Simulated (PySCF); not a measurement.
Species: C4H6S2Si.
Bonds: Si1–S2, S2–C3, C3–C4 (aromatic), C4–C5 (aromatic), C5–C6 (aromatic), C6–S7 (aromatic), C3–S7 (aromatic). Hydrogens: H8, H9, H10 on Si1; H11 on C4; H12 on C5; H13 on C6.

The same species was optimised twice, with GFN2-xTB and with PBE0-D3(BJ)/def2-SVP (PySCF), and the same property calculations (PySCF, gas phase) were run on both structures.

```tsv
coordinate	GFN2-xTB	PBE0-D3(BJ)/def2-SVP	change
C5–C6 (Å)	1.355	1.368	+0.013
C3–C4 (Å)	1.363	1.376	+0.013
S2–C3 (Å)	1.748	1.760	+0.012
C4–C5 (Å)	1.412	1.422	+0.010
C3–S7 (Å)	1.738	1.731	-0.007
Si1–S2 (Å)	2.158	2.152	-0.006
C6–S7 (Å)	1.724	1.720	-0.004
C3–S7–C6 (°)	91.0	92.1	+1.1
S2–C3–S7 (°)	123.6	124.6	+1.0
Si1–S2–C3 (°)	102.9	103.9	+1.0
S2–C3–C4 (°)	125.1	124.4	-0.7
C5–C6–S7 (°)	111.9	111.4	-0.5
C4–C3–S7 (°)	111.3	110.9	-0.4
C3–C4–C5 (°)	112.8	112.6	-0.2
C4–C5–C6 (°)	113.0	113.0	0.0
Si1–S2–C3–C4 (°)	-176	-177	-1
```

Rotational constants: A = 3414, B = 1057, C = 815.4 MHz (GFN2-xTB) against A = 3424, B = 1031, C = 800.1 MHz (PBE0-D3(BJ)/def2-SVP).

On the GFN2-xTB structure: lowest singlet, TDDFT (eV) 4.79 [wB97X-D/def2-SVPD]; lowest triplet, Tamm–Dancoff (eV) 3.48 [wB97X-D/def2-SVPD]; isotropic polarisability (au) 110.3 [wB97X-D/def2-SVPD]; HOMO (eV) -7.87 [wB97X-D/def2-SVPD]; LUMO (eV) 1.10 [wB97X-D/def2-SVPD]; dipole (D) 1.01 [wB97X-D/def2-SVPD]; HOMO (eV) -6.14 [PBE0/pcSseg-1]; LUMO (eV) -0.52 [PBE0/pcSseg-1]; dipole (D) 1.10 [PBE0/pcSseg-1]; GIAO shielding of Si1 (ppm) 408.3 [PBE0/pcSseg-1]; GIAO shielding of S2 (ppm) 608.3 [PBE0/pcSseg-1]; GIAO shielding of C3 (ppm) 40.2 [PBE0/pcSseg-1]; GIAO shielding of C4 (ppm) 56.7 [PBE0/pcSseg-1]; GIAO shielding of C5 (ppm) 54.7 [PBE0/pcSseg-1]; GIAO shielding of C6 (ppm) 55.7 [PBE0/pcSseg-1]; GIAO shielding of S7 (ppm) 270.2 [PBE0/pcSseg-1].

What do these properties become on the PBE0-D3(BJ)/def2-SVP structure?

| property | level | on GFN2-xTB | on PBE0-D3(BJ)/def2-SVP | change |
| --- | --- | --- | --- | --- |
| lowest singlet, TDDFT (eV) | wB97X-D/def2-SVPD | 4.79 | 4.83 | +0.04 |
| lowest triplet, Tamm–Dancoff (eV) | wB97X-D/def2-SVPD | 3.48 | 3.46 | -0.02 |
| isotropic polarisability (au) | wB97X-D/def2-SVPD | 110.3 | 112.4 | +2.1 |
| HOMO (eV) | wB97X-D/def2-SVPD | -7.87 | -7.97 | -0.10 |
| LUMO (eV) | wB97X-D/def2-SVPD | 1.10 | 1.01 | -0.09 |
| dipole (D) | wB97X-D/def2-SVPD | 1.01 | 0.93 | -0.08 |
| energy, GFN2-xTB geometry as zero (kcal/mol) | wB97X-D/def2-SVPD | 0.0 | -2.0 | -2.0 |
| HOMO (eV) | PBE0/pcSseg-1 | -6.14 | -6.25 | -0.11 |
| LUMO (eV) | PBE0/pcSseg-1 | -0.52 | -0.62 | -0.10 |
| dipole (D) | PBE0/pcSseg-1 | 1.10 | 0.94 | -0.16 |
| energy, GFN2-xTB geometry as zero (kcal/mol) | PBE0/pcSseg-1 | 0.0 | -1.7 | -1.7 |
| GIAO shielding of Si1 (ppm) | PBE0/pcSseg-1 | 408.3 | 406.3 | -2.0 |
| GIAO shielding of S2 (ppm) | PBE0/pcSseg-1 | 608.3 | 600.9 | -7.4 |
| GIAO shielding of C3 (ppm) | PBE0/pcSseg-1 | 40.2 | 41.4 | +1.2 |
| GIAO shielding of C4 (ppm) | PBE0/pcSseg-1 | 56.7 | 53.1 | -3.6 |
| GIAO shielding of C5 (ppm) | PBE0/pcSseg-1 | 54.7 | 51.6 | -3.1 |
| GIAO shielding of C6 (ppm) | PBE0/pcSseg-1 | 55.7 | 54.2 | -1.5 |
| GIAO shielding of S7 (ppm) | PBE0/pcSseg-1 | 270.2 | 267.3 | -2.9 |

The heavy atoms differ by 0.024 Å rms after alignment. Among bonds between heavy atoms S2–C3, C3–C4 and C5–C6 change most and about equally (+0.012 to +0.013 Å). Changes are differences of the printed values. Neither structure is proved a minimum here.

The values belong to the conformer `[SiH3:1][S:2][c:3]1[cH:4][cH:5][cH:6][s:7]1`: Si1–S2–C3–C4 -177°.

Note: wB97X-D ran without an empirical dispersion term, which enters the total energy and its gradient alone.

Wall-clock times with 13 atoms in the input: PBE0/pcSseg-1 NMR shielding (2 runs), 20 to 22 s each; PBE0-D3(BJ)/def2-SVP geometry optimisation, 52 s; TDDFT wB97X-D/def2-SVPD (2 runs), 40 to 68 s each. They ran on one thread (processor not recorded). The times give a sense of scale, and aren't a controlled comparison.
